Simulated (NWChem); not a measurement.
System: B$_{2}$H$_{6}$; SMILES of its parts B.B

Output (shortened):

```
             Northwest Computational Chemistry Package (NWChem) 7.3.0
             --------------------------------------------------------

 D2H symmetry detected

                             Geometry "geometry" -> ""
                             -------------------------

 Output coordinates in angstroms (scale by  1.889725989 to convert to a.u.)

  No.       Tag          Charge          X              Y              Z
 ---- ---------------- ---------- -------------- -------------- --------------
    1 B                    5.0000     0.00000000     0.88451400     0.00000000
    2 B                    5.0000     0.00000000    -0.88451400     0.00000000
    3 H                    1.0000     0.00000000     0.00000000     0.97576900
    4 H                    1.0000     1.04085200     1.46276600     0.00000000
    5 H                    1.0000    -1.04085200     1.46276600     0.00000000
    6 H                    1.0000     0.00000000     0.00000000    -0.97576900
    7 H                    1.0000     1.04085200    -1.46276600     0.00000000
    8 H                    1.0000    -1.04085200    -1.46276600     0.00000000

 Effective nuclear repulsion energy (a.u.)      32.0327368662

      Symmetry information
      --------------------

 Group name             D2h
 Group number             26
 Group order               8
 No. of unique centers     3

                                 NWChem DFT Module
                                 -----------------

 Summary of "ao basis" -> "ao basis" (spherical)
 ------------------------------------------------------------------------------
       Tag                 Description            Shells   Functions and Types
 ---------------- ------------------------------  ------  ---------------------
 B                          def2-svp                 6       14   3s2p1d
 H                          def2-svp                 3        5   2s1p

      Symmetry analysis of basis
      --------------------------

        ag         14
        au          2
        b1g         7
        b1u         7
        b2g         3
        b2u        12
        b3g         5
        b3u         8

            General Information
            -------------------
          SCF calculation type: DFT
          Wavefunction type:  closed shell.
          No. of atoms     :     8
          No. of electrons :    16
           Alpha electrons :     8
            Beta electrons :     8
          Charge           :     0
          Spin multiplicity:     1
          Use of symmetry is: on ; symmetry adaption is: on
          Maximum number of iterations: 150
          AO basis - number of functions:    58
                     number of shells:    30
          Convergence on energy requested:  1.00D-06
          Convergence on density requested:  1.00D-05
          Convergence on gradient requested:  5.00D-04

              XC Information
              --------------
                     Hartree-Fock (Exact) Exchange  1.000
                   CAM-Becke88 Exchange Functional  1.000
                      VWN V Correlation Functional  0.190 local
              Lee-Yang-Parr Correlation Functional  0.810

           Range-Separation Parameters
           ---------------------------
           Alpha           :  0.19
           Beta            :  0.46
           Gamma           :  0.33
           Short-Range HF  :     F

             Grid Information
             ----------------
          Grid used for XC integration:  medium
          Radial quadrature: Mura-Knowles
          Angular quadrature: Lebedev.
          Tag              B.-S. Rad. Rad. Pts. Rad. Cut. Ang. Pts.
          ---              ---------- --------- --------- ---------
          B                   0.85       49           8.0       434
          H                   0.35       45          10.0       434
          Grid pruning is: on
          Number of quadrature shells:   139
          Spatial weights used:  Erf1

      Superposition of Atomic Density Guess
      -------------------------------------

 Sum of atomic energies:         -52.00366338

      Non-variational initial energy
      ------------------------------

 Total energy =     -53.300118
 1-e energy   =    -130.318456
 2-e energy   =      44.985601
 HOMO         =      -0.387110
 LUMO         =      -0.008829

      Symmetry analysis of molecular orbitals - initial
      -------------------------------------------------

  Numbering of irreducible representations:

     1 ag          2 au          3 b1g         4 b1u         5 b2g
     6 b2u         7 b3g         8 b3u

  Orbital symmetries:

     1 ag          2 b2u         3 ag          4 b2u         5 b1u
     6 b3u         7 ag          8 b1g         9 b3g        10 ag
    11 b3u        12 b2u        13 ag         14 b1u        15 b2u
    16 b1g        17 ag         18 b2u

     ---------------------------------------------
      Total Density - Mulliken Population Analysis
     ---------------------------------------------

    Atom       Charge   Shell Charges
 -----------   ------   -------------------------------------------------------
    1 B    5     5.12   1.99  0.88  0.29  1.45  0.46  0.04
    2 B    5     5.12   1.99  0.88  0.29  1.45  0.46  0.04
    3 H    1     0.88   0.67  0.19  0.02
    4 H    1     1.00   0.72  0.27  0.01
    5 H    1     1.00   0.72  0.27  0.01
    6 H    1     0.88   0.67  0.19  0.02
    7 H    1     1.00   0.72  0.27  0.01
    8 H    1     1.00   0.72  0.27  0.01

   convergence    iter        energy       DeltaE   RMS-Dens  Diis-err
 ---------------- ----- ----------------- --------- --------- ---------
 d= 0,ls=0.0,diis     1    -53.1605723398 -8.52D+01  6.26D-03  1.22D-01
 d= 0,ls=0.0,diis     2    -53.1830242750 -2.25D-02  1.84D-03  7.31D-03
 d= 0,ls=0.0,diis     3    -53.1842588410 -1.23D-03  5.36D-04  1.43D-03
 d= 0,ls=0.0,diis     4    -53.1845182426 -2.59D-04  9.17D-05  4.60D-06
 d= 0,ls=0.0,diis     5    -53.1845199343 -1.69D-06  9.79D-06  3.29D-08
 d= 0,ls=0.0,diis     6    -53.1845199466 -1.23D-08  9.61D-07  3.98D-10

         Total DFT energy =      -53.184519946622
      One electron energy =     -132.093888234060
           Coulomb energy =       57.137276716420
    Exchange-Corr. energy =      -10.260645295231
 Nuclear repulsion energy =       32.032736866249

 Numeric. integr. density =       16.000003123619

                  Occupations of the irreducible representations
                  ----------------------------------------------

                     irrep           alpha         beta
                     --------     --------     --------
                     ag                3.0          3.0
                     au                0.0          0.0
                     b1g               1.0          1.0
                     b1u               1.0          1.0
                     b2g               0.0          0.0
                     b2u               2.0          2.0
                     b3g               0.0          0.0
                     b3u               1.0          1.0

                       DFT Final Molecular Orbital Analysis
                       ------------------------------------

 Vector    6  Occ=2.000000D+00  E=-4.551899D-01  Symmetry=b3u
              MO Center=  1.4D-16, -1.8D-16, -3.2D-19, r^2= 2.8D+00
   Bfn.  Coefficient  Atom+Function         Bfn.  Coefficient  Atom+Function
  ----- ------------  ---------------      ----- ------------  ---------------
     4      0.307341  1 B  px                18      0.307341  2 B  px
    34     -0.203924  4 H  s                 39      0.203924  5 H  s
    49     -0.203924  7 H  s                 54      0.203924  8 H  s
     7     -0.109845  1 B  px                21     -0.109845  2 B  px
    35     -0.067965  4 H  s                 40      0.067965  5 H  s

 Vector    7  Occ=2.000000D+00  E=-4.386032D-01  Symmetry=ag
              MO Center= -3.0D-16, -5.6D-16, -3.2D-16, r^2= 3.0D+00
   Bfn.  Coefficient  Atom+Function         Bfn.  Coefficient  Atom+Function
  ----- ------------  ---------------      ----- ------------  ---------------
     5      0.313896  1 B  py                19     -0.313896  2 B  py
    34     -0.188789  4 H  s                 39     -0.188789  5 H  s
    49     -0.188789  7 H  s                 54     -0.188789  8 H  s
    29      0.148629  3 H  s                 44      0.148629  6 H  s
     3     -0.114337  1 B  s                 17     -0.114337  2 B  s

 Vector    8  Occ=2.000000D+00  E=-3.917713D-01  Symmetry=b1g
              MO Center= -5.3D-16, -1.5D-15, -6.1D-17, r^2= 3.2D+00
   Bfn.  Coefficient  Atom+Function         Bfn.  Coefficient  Atom+Function
  ----- ------------  ---------------      ----- ------------  ---------------
     4      0.303524  1 B  px                18     -0.303524  2 B  px
    34     -0.237570  4 H  s                 39      0.237570  5 H  s
    49      0.237570  7 H  s                 54     -0.237570  8 H  s
    35     -0.125254  4 H  s                 40      0.125254  5 H  s
    50      0.125254  7 H  s                 55     -0.125254  8 H  s

[...]

                         DFT ENERGY GRADIENTS

    atom               coordinates                        gradient
                 x          y          z           x          y          z
   1 B       0.000000   1.671489   0.000000    0.000000   0.004041   0.000000
   2 B       0.000000  -1.671489   0.000000    0.000000  -0.004041  -0.000000
   3 H       0.000000   0.000000   1.843936    0.000000   0.000000  -0.003918
   4 H       1.966925   2.764227   0.000000   -0.004093  -0.002246   0.000000
   5 H      -1.966925   2.764227   0.000000    0.004093  -0.002246   0.000000
   6 H       0.000000   0.000000  -1.843936    0.000000   0.000000   0.003918
   7 H       1.966925  -2.764227   0.000000   -0.004093   0.002246   0.000000
   8 H      -1.966925  -2.764227   0.000000    0.004093   0.002246  -0.000000
```

Level: CAM-B3LYP/def2-SVP. Coordinates come from a B3LYP/6-31G* (spherical d) optimisation.

**Question.** Write an input that gives this output.

**Answer.** One answer among several that fit: the input that was run:
```
start job
memory heap 200 mb stack 900 mb global 1100 mb
geometry units angstroms noautoz
  B      0.000000     0.884514     0.000000
  B      0.000000    -0.884514     0.000000
  H      0.000000     0.000000     0.975769
  H      1.040852     1.462766     0.000000
  H     -1.040852     1.462766     0.000000
  H      0.000000     0.000000    -0.975769
  H      1.040852    -1.462766     0.000000
  H     -1.040852    -1.462766     0.000000
end
basis spherical
  * library def2-svp
end
dft
  xc xcamb88 1.00 lyp 0.81 vwn_5 0.19 hfexch 1.00
  cam 0.33 cam_alpha 0.19 cam_beta 0.46
  iterations 150
  mulliken
end
task dft gradient
```
